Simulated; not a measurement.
CH₆O₂Si, closed shell: a pair in one relaxed arrangement.

Input (in.yaml):

```yaml
crystal:
  periodic: [false, false, false]
  atoms:
    - {symbol: Si, position_ang: [0.103080, -0.068574, -1.842323]}
    - {symbol: H, position_ang: [0.866639, -1.281490, -1.472438]}
    - {symbol: H, position_ang: [0.902522, 1.162723, -1.656996]}
    - {symbol: H, position_ang: [-1.133352, 0.011802, -1.009235]}
    - {symbol: H, position_ang: [-0.342227, -0.170707, -3.257045]}
    - {symbol: O, position_ang: [-1.045738, 0.002372, 1.879842]}
    - {symbol: C, position_ang: [0.266609, 0.096115, 2.075661]}
    - {symbol: O, position_ang: [1.093295, 0.140642, 1.211149]}
    - {symbol: H, position_ang: [-1.197507, -0.019932, 0.919302]}
    - {symbol: H, position_ang: [0.486778, 0.126949, 3.151983]}
basis:
  gaussian: {orbitals: "def2-TZVPPD.json"}
hamiltonian: {xc: {name: BLYP}, dispersion: d4}
```

The basis file named in the input lies beside it (Basis Set Exchange, JSON).

Run by:

```bash
dft run in.yaml --threads 4 --pin off --events-out ev --progress --plain --max-ram 9574MiB
```

What the program printed:

```
Functional definition: BLYP
  name "BLYP"
  cite "Becke, Phys. Rev. A 38, 3098 (1988) doi:10.1103/PhysRevA.38.3098"
  cite "Lee, Yang & Parr, Phys. Rev. B 37, 785 (1988) doi:10.1103/PhysRevB.37.785"
  parameter beta = 0.0042
  parameter a = 0.04918
  parameter b = 0.132
  parameter c = 0.2533
  parameter d = 0.349
  exchange = b88_x(beta = beta)
  correlation = lyp_c(a = a, b = b, c = c, d = d)
1201 factors; their error is unknown
mean field evaluation 1: about -13099.7664 eV, gradient 6.8e1 eV
mean field evaluation 2: about -13072.6016 eV, gradient 1.4e2 eV
mean field evaluation 4: about -13107.1291 eV, gradient 1.8e1 eV
mean field evaluation 8: about -13107.6259 eV, gradient 2.8e-1 eV
mean field evaluation 16: about -13107.5975 eV, gradient 2.6e-4 eV
mean field -13107.59745329 eV, -481.6953217596 hartree, gradient 3.2e-5 eV, S^2 0.000000; 0 other end points of the search recorded, 0 dependent functions left out
reference -13107.59786518 eV, -481.6953368962 hartree; 21, 21 occupied and 246, 246 virtual orbitals, 1201 factors
Total energy: -13107.90073415 eV, -481.7064671257 hartree
```

Hardware: 4 CPU threads of an AMD EPYC 7R43, shared host. Wall time about 3 s.
